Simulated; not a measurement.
Removal energies from the oganesson ion Og6+, [Rn] 5f14 6d10 7s2, by Delta-SCF beside the eigenvalue of the level emptied. Method: scalar-relativistic Kohn-Sham, PBE, spin-polarised, spherical densities, finite nucleus; Fermi nuclear charge, rms radius of each element as measured or else 0.836 A^(1/3) + 0.57 fm; computed with a radial shooting solver on a logarithmic mesh with Libxc functionals. Open shells are filled with parallel spins first.

removed from     final configuration  Delta-SCF (eV)  -eigenvalue (eV)
7s                [Rn] 5f14 6d10 7s1          94.168            87.899
6d                 [Rn] 5f14 6d9 7s2          107.16            99.122
6p            [Hg] 5f14 6p5 6d10 7s2          185.24            175.97
5f                [Rn] 5f13 6d10 7s2          232.77            219.50

Cost: 5 timed runs behind this took 0.5 to 0.6 s of wall time each (median 0.58 s), on one thread (processor not recorded).
